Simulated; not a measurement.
Results of a calculation; reference values are marked as such.
Problem. These are the eigenvalues of the occupied orbitals of an atom or ion with whole-number occupations (Ry). Level of theory: scalar-relativistic Kohn-Sham, SCAN, spin-polarised, spherical densities, finite nucleus; meta-GGA in the generalised Kohn-Sham scheme; Fermi nuclear charge, rms radius of each element as measured or else 0.836 A^(1/3) + 0.57 fm (a radial shooting solver on a logarithmic mesh with Libxc functionals).

orbital  eigenvalue
1s        -7719.691
2s        -1467.790
2p        -1246.047
3s        -406.6073
3p        -343.9594
3d        -285.7814
4s        -140.5539
4p        -119.7590
4d        -97.45332
4f        -73.51289

Which element is it, and in what charge state? The configuration may be excited. Open shells, if any, are filled with parallel spins first.

Solution. Z = 88, radium, charge +28: Ra28+ in [Kr] 4d10 4f14. The list shows which subshells hold electrons but not how many an open one holds; the 1s level, -3859.8 hartree, gives Z - s = 87.9 by -(Z - s)^2/2, which with screening and relativity narrows Z to a few neighbours, and the depths of the outer levels then fix element, charge and occupations together.

Cost: the run behind this needed 0.18 s of wall time on one thread (processor not recorded).
